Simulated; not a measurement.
Species: Lr31+. Configuration: [Xe] 4f14 5d4.

Calculated with a radial shooting solver on a logarithmic mesh with Libxc functionals: scalar-relativistic Kohn-Sham, PBEsol, spin-polarised, spherical densities, finite nucleus; open shells are filled with parallel spins first (spin-orbit coupling, left out, can overturn this in heavy ions); Fermi nuclear charge, rms radius 5.95 fm (estimated from 0.836 A^(1/3) + 0.57 fm).

Energy parts (hartree):
| part | energy |
|---|---|
| total | -37071.8651 |
| kinetic | 46175.2127 |
| electron-nucleus | -93704.8636 |
| Hartree | 10992.7915 |
| exchange-correlation | -535.0056 |

Orbitals (lengths in bohr, moments of r in powers of bohr; <r^-3> diverges for s and p1/2):
orbital,occ.,eigenvalue (hartree),<r^-3>,<1/r>
1s up,1,-5682.460,-,152.9
1s down,1,-5682.459,-,152.9
2s up,1,-1139.358,-,36.13
2s down,1,-1139.302,-,36.14
2p up,3,-909.7520,78090,27.99
2p down,3,-909.7010,78090,27.99
3s up,1,-322.5223,-,13.15
3s down,1,-322.4940,-,13.15
3p up,3,-260.3099,19870,10.91
3p down,3,-260.2800,19870,10.91
3d up,5,-215.6390,1961,9.963
3d down,5,-215.5941,1961,9.963
4s up,1,-111.0128,-,5.797
4s down,1,-110.9603,-,5.796
4p up,3,-90.63191,5626,4.929
4p down,3,-90.58202,5624,4.929
4d up,5,-73.52289,520.5,4.451
4d down,5,-73.46343,520.7,4.453
4f up,7,-56.70641,122.5,4.124
4f down,7,-56.64608,122.6,4.127
5s up,1,-49.17419,-,2.831
5s down,1,-48.93672,-,2.841
5p up,3,-41.93583,1765,2.463
5p down,3,-41.66090,1776,2.469
5d up,4,-35.23591,158.6,2.209
5d down,0,-34.95076,159.1,2.211

The highest occupied level is 5d up at -958.82 eV. For comparison, the ionisation energy in NIST's Atomic Spectra Database is 985 eV (theoretical). In exact Kohn-Sham theory the highest level is minus the ionisation energy, but local and semilocal functionals leave it too shallow, through self-interaction and a potential that decays too fast; potentials with the right tail come closer. The spin density at the nucleus is -248.2 e/bohr^3 (1s -9.4, 2s -65.8, 3s 11.7, 4s 44.3, 5s -229.0).

The run behind this needed 0.27 s (wall time) on one thread (processor not recorded).
